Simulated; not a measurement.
One change: `C#CBP` becomes `C#CBN`.

PBE0-D4/def2-TZVP geometries, multiplicity 1. Each molecule was computed in one conformer, which needn't be the lowest.

| property | `C#CBP` |
| --- | --- |
| HOMO–LUMO gap (B3LYP/def2-TZVPP) / eV | 4.71 |
| LUMO energy (ωB97M-V/def2-TZVPP) / eV | -0.30 |
| size of the dipole moment (B3LYP/def2-TZVPP) / D | 0.92 |
| HOMO–LUMO gap (PBE0/def2-TZVPP) / eV | 5.09 |
| LUMO energy (B3LYP/def2-TZVPP) / eV | -2.43 |
| ideal-gas entropy at 298 K and 1 bar (rigid rotor, harmonic PBE0-D4/def2-TZVP) / J/(mol·K) | 306 |

(1) What does the change do to each property? (An estimate is asked.)

## Answers

(1) The program gave:
| property | `C#CBN` | shift |
| --- | --- | --- |
| HOMO–LUMO gap (B3LYP/def2-TZVPP) / eV | 6.71 | 2.00 |
| LUMO energy (ωB97M-V/def2-TZVPP) / eV | 1.32 | 1.62 |
| size of the dipole moment (B3LYP/def2-TZVPP) / D | 1.77 | 0.85 |
| HOMO–LUMO gap (PBE0/def2-TZVPP) / eV | 7.16 | 2.07 |
| LUMO energy (B3LYP/def2-TZVPP) / eV | -0.92 | 1.51 |
| ideal-gas entropy at 298 K and 1 bar (rigid rotor, harmonic PBE0-D4/def2-TZVP) / J/(mol·K) | 284 | -22 |

With PBE0 the HOMO falls by 0.52 eV and the LUMO rises by 1.55 eV, so the gap widens by about 2.07 eV. PBE moves the HOMO by -0.32 eV and ωB97M-V by -0.69 eV. Dipoles are sizes alone; their direction can turn.

B3LYP here is the variant with VWN-RPA as its local correlation; programs differ in this.

Positive LUMOs are unbound, so they and the gaps depend on the basis.

Wall-clock times of runs on species here (8 atoms): PBE0-D4/def2-TZVPP single point (2 runs), 2 to 2.5 s each; B97M-V/def2-TZVPP single point (2 runs), 7 to 9.5 s each; wB97M-V/def2-TZVPP single point (2 runs), 8 to 11 s each; PBE0-D4/def2-TZVP relaxation (2 runs), 16 to 21 s each; PBE0-D4/def2-TZVP vibrational analysis (2 runs), 76 to 94 s each. They ran on 2 threads of Arm Neoverse V1. The hosts were shared, and the program was a development build.
